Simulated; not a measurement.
All-electron atom: the americium ion Am31+ in [Kr] 4d10 4f14 5s2 5p2. All-electron calculation, scalar-relativistic Kohn-Sham, PBEsol, spin-polarised, spherical densities, finite nucleus; open shells are filled with parallel spins first (spin-orbit coupling, left out, can overturn this in heavy ions); Fermi nuclear charge, rms radius 5.9048 fm. Program: a radial shooting solver on a logarithmic mesh with Libxc functionals.

Radial electron density D(r) = 4 pi r^2 rho(r):

r (bohr)  D(r) (e/bohr)  spin D(r)
0.001967          57.64   0.000302
0.002254          66.35   0.000692
0.002562          75.19    0.00128
0.002935          85.09    0.00225
0.003336          94.69    0.00366
0.003821          104.9    0.00591
0.004343          114.0    0.00908
0.004976          122.9     0.0140
0.005656          129.8     0.0208
0.006428          135.0     0.0304
0.007364          138.1     0.0448
0.00837           138.5     0.0636
0.009589          136.4     0.0906
0.0109            132.6      0.124
0.01249           127.5      0.170
0.01419           123.2      0.222
0.01626           121.0      0.286
0.01848           122.7      0.351
0.021             129.3      0.414
0.02406           141.4      0.465
0.02735           156.3      0.486
0.03133           172.3      0.462
0.03561           183.7      0.388
0.0408            187.8      0.261
0.04637           182.7      0.122
0.05312           169.9     0.0110
0.06038           156.3    0.00405
0.06862           148.0      0.137
0.07862           150.1      0.420
0.08936           161.7      0.721
0.1024            175.9      0.899
0.1164            180.8      0.791
0.1333            169.8      0.405
0.1515            147.2     0.0357
0.1736            123.0     0.0274
0.1973            111.9      0.552
0.2242            115.3       1.33
0.2569            125.2       1.76
0.292             127.1       1.37
0.3345            113.4      0.409
0.3802            88.87    -0.0381
0.4356            60.66      0.835
0.495             39.50       2.70
0.5672            24.51       4.50
0.6446            15.30       4.88
0.7326            8.779       3.88
0.8394            4.062       2.21
0.954             1.554      0.961
1.093            0.4132      0.283
1.242           0.08537     0.0631
1.423           0.01071    0.00847
1.617         0.0009922   0.000828

D(r) has 4 maxima, at r = 0.00804, 0.0405, 0.115, 0.281 bohr, and minima at 0.0164, 0.0720, 0.204 bohr, inside which lie 1.83, 10.84, 30.52 electrons.

Timing: the run behind this took 0.25 s of wall time on one thread (processor not recorded).
